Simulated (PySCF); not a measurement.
Compound: 4-(trifluoromethyl)phenol, C7H5F3O.
Bonds: O1–C2, C2–C3 (aromatic), C3–C4 (aromatic), C4–C5 (aromatic), C5–C6, C6–F7, C6–F8, C6–F9, C5–C10 (aromatic), C10–C11 (aromatic), C2–C11 (aromatic). Hydrogens: H12 on O1; H13 on C3; H14 on C4; H15 on C10; H16 on C11.

A GFN2-xTB structure was refined with PBE0-D3(BJ)/def2-SVP geometry optimisation, gas phase in PySCF. Its GFN2-xTB values:

| coordinate | GFN2-xTB |
| --- | --- |
| O1–C2 | 1.350 Å |
| O1–H12 | 0.966 Å |
| C2–C3 | 1.395 Å |
| C3–C4 | 1.378 Å |
| C3–H13 | 1.078 Å |
| C4–C5 | 1.391 Å |
| C4–H14 | 1.079 Å |
| C5–C6 | 1.499 Å |
| C6–F7 | 1.342 Å |
| O1–C2–C3 | 118.1° |
| O1–C2–C11 | 122.2° |
| C3–C4–C5 | 119.9° |
| C4–C5–C6 | 120.0° |
| C4–C5–C10 | 120.3° |
| C5–C6–F7 | 113.0° |
| C5–C10–C11 | 119.8° |
| F7–C6–F8 | 105.9° |
| C4–C5–C6–F7 | 29° |

Question: How do these coordinates change at the PBE0-D3(BJ)/def2-SVP level?

Answer: 
```
 coordinate  PBE0-D3(BJ)/def2-SVP (Å or °)  change
     C3–H13                          1.091  +0.013
     C4–H14                          1.091  +0.012
      C3–C4                          1.388  +0.010
      C6–F7                          1.336  -0.006
      O1–C2                          1.345  -0.005
      C4–C5                          1.396  +0.005
      C2–C3                          1.399  +0.004
     O1–H12                          0.963  -0.003
      C5–C6                          1.499   0.000
   F7–C6–F8                          107.0    +1.1
   C4–C5–C6                          121.0    +1.0
   C5–C6–F7                          112.1    -0.9
  C4–C5–C10                          119.5    -0.8
   C3–C4–C5                          120.5    +0.6
 C5–C10–C11                          120.3    +0.5
  O1–C2–C11                          122.6    +0.4
   O1–C2–C3                          117.8    -0.3
C4–C5–C6–F7                             19     -10
```

The energy falls by 3.3 kJ/mol over 6 energy and gradient evaluations, the largest force component goes from 0.0157 to 2.4e-04 Eh/bohr, and the atoms move by 0.091 Å rms after alignment. Among the bonds, C3–H13, C4–H14, C10–H15 and C11–H16 change most and about equally (+0.012 to +0.013 Å). Bonds longer at the end by more than 0.005 Å: 9 of 16; shorter: 3. Among the dihedrals that turn most is C10–C5–C6–F8, from 88° to 77°. Rotational constants go from 2861, 628.5, 565.9 to 2847, 628.4, 565.2 MHz.

The run used 179 basis functions and 45 SCF cycles in all. The run took 1.7 min on an Arm Neoverse V1 with one thread, no GPU, shared host with 64 logical CPUs at a one-minute load of 51, and the process peaked at 0.89 GiB of memory.

Not checked by PBE0-D3(BJ)/def2-SVP frequencies. One conformer, not necessarily the lowest.
